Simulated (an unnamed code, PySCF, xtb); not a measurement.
Reaction R1 → P1, each structure at its B3LYP-D3(BJ)/def2-TZVP stationary point, reached from a drawn start; harmonic modes at that level show minima.
R1, H9NOSn2 (SMILES N.[SnH3][O][SnH3]) (charge 0, multiplicity 1):
```xyz
13

O      0.50981     0.25758     0.01606
Sn    -1.30803    -0.08474     0.76166
H     -1.45574    -1.70246     1.28439
H     -2.51697     0.49558    -0.29370
H     -1.28247     0.93698     2.16746
Sn     1.88728     1.45598     0.75836
H      1.26254     3.05211     0.79807
H      3.19890     1.31044    -0.32966
H      2.29743     0.91245     2.33185
N     -0.80255    -1.58843    -1.67228
H      0.09199    -1.11052    -1.60851
H     -0.64124    -2.58817    -1.66114
H     -1.24086    -1.34671    -2.55268
```
P1, H9NOSn2 (SMILES [NH2][SnH3].[OH][SnH3]) (charge 0, multiplicity 1, Z-matrix in Å and degrees):
```
O
H 1 0.9626
Sn 1 1.9974 2 113.88
H 3 1.7000 1 102.75 2 167.65
H 3 1.7085 4 113.69 1 -116.42
H 3 1.7123 4 113.27 5 -128.82
H 1 2.3735 2 109.19 3 177.66
N 7 1.0137 1 122.93 2 83.93
H 8 1.0129 7 108.61 1 144.60
Sn 8 2.0418 9 112.91 7 121.82
H 10 1.7102 8 108.75 9 159.23
H 10 1.7201 11 109.94 8 114.60
H 10 1.7254 11 109.63 12 118.84
```

```
level                      reaction energy (kcal/mol)
-------------------------  --------------------------
GFN2-xTB                                         2.55
HF/def2-TZVPPD                                   8.80
HF/def2-QZVPPD                                   9.13
PBE/def2-TZVPPD                                  8.46
PBE-D3(BJ)/def2-TZVPPD                           8.36
BLYP/def2-TZVPPD                                 8.88
BLYP-D4/def2-TZVPPD                              8.93
revPBE/def2-TZVPPD                               8.22
revPBE-D4/def2-TZVPPD                            8.23
r2SCAN-D4/def2-TZVPPD                            9.38
B3LYP-D4/def2-TZVPPD                             8.82
PBE0-D3(BJ)/def2-TZVPPD                          8.24
BHLYP-D3(BJ)/def2-TZVPPD                         9.02
BHLYP-D4/def2-TZVPPD                             9.17
CAM-B3LYP/def2-TZVPPD                            8.75
wB97X-V/def2-TZVPPD                              8.70
B2PLYP-D3(BJ)/def2-TZVPPD                        9.71
B2PLYP-D4/def2-TZVPPD                            9.66
MP2/def2-TZVPPD                                 10.34
CCSD(T)/def2-TZVPPD                              9.45
```

P less R. No zero-point or thermal terms; no spin–orbit coupling. One arrangement of each flexible species, with no search for the lowest. No counterpoise correction.

Correlated levels freeze the cores. In cc and def2 sets filled d and f shells under p-block atoms count as core.

Codes used: unnamed code (Gaussian basis) for Hartree–Fock, density functionals and correlated methods; PySCF for the D3/D4 terms; xtb for the GFN methods. Each number belongs to the level named beside it. Elements past Kr take the def2 small-core potentials, without spin–orbit coupling.

The unnamed code is a first-principles code.
